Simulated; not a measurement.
Reactions of `[F][GeH2][SH]`.

Calculated with an electronic-structure code (gas phase, PBE0-D4/def2-TZVP geometries, no zero-point term in ΔE). CCSD(T)/CBS adds triple-zeta CCSD(T) − MP2 to the extrapolated MP2 energy (def2 sets, frozen cores). This one scheme is used for every species. DFT in def2-TZVPP. Elements past krypton have def2 core potentials. For Ge, I, Sn, Te outer-core shells are correlated without core-valence functions, which leaves a few kJ/mol of doubt a bond. Scalar relativity is left out up to krypton. One conformer a species, not always the lowest.

| reaction | CCSD(T)/CBS(def2) (kJ/mol) |
| --- | --- |
| `[F][GeH2][SH]` + `C[SiH2]BCl` → `C[SiH2][GeH2][F]` + `SBCl` | -64 |
| `[F][GeH2][SH]` + `BN[SiH2]OC` → `C[O][GeH]([F])[SH]` + `BN[SiH3]` | 59 |
| `[F][GeH2][SH]` + `[Cl][SnH2][GeH3]` → `[F][GeH]([SH])[Cl]` + `[GeH3][SnH3]` | 21 |
| `[F][GeH2][SH]` + `N[SiH2]I` → `[F][GeH2][I]` + `N[SiH2]S` | 4 |
| `[F][GeH2][SH]` + `BCBC` → `C[BH][GeH2][F]` + `BCS` | ? |
| `[F][GeH2][SH]` → H–F + `[SH][GeH]` | ? |
| `[F][GeH2][SH]` + `[CH3][Zn][TeH]` → `[CH3][Zn][Te][GeH2][F]` + H₂S | -38 |
| `[F][GeH2][SH]` + `C[NH][GeH3]` → `[F][GeH2][NH][GeH3]` + CH₃SH | -12 |
| `[F][GeH2][SH]` + `BF` → `F[BH][GeH2][SH]` + H–F | ? |
| `[F][GeH2][SH]` + `B[SiH]([SiH3])Cl` → `[SiH3][GeH2][SH]` + `B[SiH](F)Cl` | -89 |

(1) Fill in the missing values. (Best estimate.)

Largest T1 diagnostic: 0.015, for `[SH][GeH]`.

Answers

(1) Computed: `[F][GeH2][SH]` + `BCBC` → `C[BH][GeH2][F]` + `BCS`: +139.6 kJ/mol; `[F][GeH2][SH]` → H–F + `[SH][GeH]`: +154.9 kJ/mol; `[F][GeH2][SH]` + `BF` → `F[BH][GeH2][SH]` + H–F: +72.2 kJ/mol.

Wall-clock times of runs on species here (2 to 13 atoms): PBE0-D4/def2-TZVPP single point (29 runs), 0.15 to 7 s each on 2 to 4 threads, plus one NVIDIA H100 GPU for one of the runs; PBE0-D4/def2-TZVP vibrational analysis (26 runs), 1.2 s to 3.3 min each on 2 to 4 threads, plus one NVIDIA H100 GPU for 2 of the runs. They ran on various AMD EPYC, Arm Neoverse and Intel Xeon processors (where recorded). Some hosts and some GPUs were shared with other jobs. The program was a development build.
